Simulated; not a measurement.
All-electron atom: Ca7+ in [Ne] 3s2 3p1 (the NIST ground configuration).

Method: non-relativistic Kohn-Sham, PBE, spin-polarised, spherical densities, point nucleus; open shells are filled with parallel spins first; computed with a radial shooting solver on a logarithmic mesh with Libxc functionals.

Energy parts (eV):
total: -17976.198
kinetic: 17963.411
electron-nucleus: -40806.701
Hartree: 5738.906
exchange-correlation: -871.814

Orbitals (lengths in bohr, moments of r in powers of bohr):
orbital  occ.  eigenvalue (eV)     <r^2>
1s up       1        -4069.957  0.008033
1s down     1        -4069.540  0.008032
2s up       1        -544.3664    0.1570
2s down     1        -543.9630    0.1568
2p up       3        -469.2892    0.1307
2p down     3        -468.7356    0.1306
3s up       1        -157.8943     1.195
3s down     1        -155.2036     1.201
3p up       1        -137.3043     1.270
3p down     0        -134.6905     1.279

The highest occupied level is 3p up at -137.30 eV. The electron density at the nucleus is 5348 e/bohr^3. Spin moment in Bohr magnetons: 1. The spin density at the nucleus is -0.2912 e/bohr^3 (1s -0.3208, 2s 0.0474, 3s -0.0178), a Fermi contact field of -15.3 T. The density falls to 0.001 e/bohr^3 at r = 2.25 bohr. For comparison, the ionisation energy in NIST's Atomic Spectra Database is 147.2 eV (measured). In exact Kohn-Sham theory the highest level is minus the ionisation energy, but local and semilocal functionals leave it too shallow, through self-interaction and a potential that decays too fast; potentials with the right tail come closer. Summed over all electrons, <r^2> = 4.780 bohr^2, which gives a Langevin (diamagnetic) susceptibility term of -3.79 x 10^-6 cm^3/mol. Virial ratio -V/T = 2.00071.

Cost: the run behind this took 0.09 s of wall time on one thread (processor not recorded).
